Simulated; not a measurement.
Someone proposes this structure and relaxes it. [YF3]+ (intended: bonds Y1–F2, Y1–F3, Y1–F4), every atom displaced at random, sigma 0.40 A.

```xyz
4

Y      0.6198    -0.4562    -0.9095
F     -1.6836    -0.5412     0.7711
F      0.1616     1.6100    -0.4429
F      0.9022    -0.6126     0.5813
```
Charge +1, spin multiplicity 2.

The numbers are results of PBE0/def2-TZVP with def2 ECPs, unrestricted as run, not measurements.

After 10 energy evaluations the energy has fallen by 111.7 kcal/mol and the intended bonds are there. The end point (Cs): minimum.

Final geometry:
```xyz
4

Y      0.1047    -0.0719    -0.8091
F     -1.1822    -0.7696     0.6814
F      0.3094     1.8192    -0.8250
F      0.7681    -0.9777     0.9527
```

At the end point <S²> = 0.76. Spin–orbit coupling is left out, which matters for heavy atoms. The multiplicity was held at 2; other spin states were not compared, and one may lie lower. Bonds are judged by distance (1.2 times the sum of covalent radii, 1.32 for bridging hydrogen, 1.5 where pieces are held stiffly; atoms across a flat four-ring of two O, N, S or halogen bridges, and doubly bridged s-block atoms, are not joined).
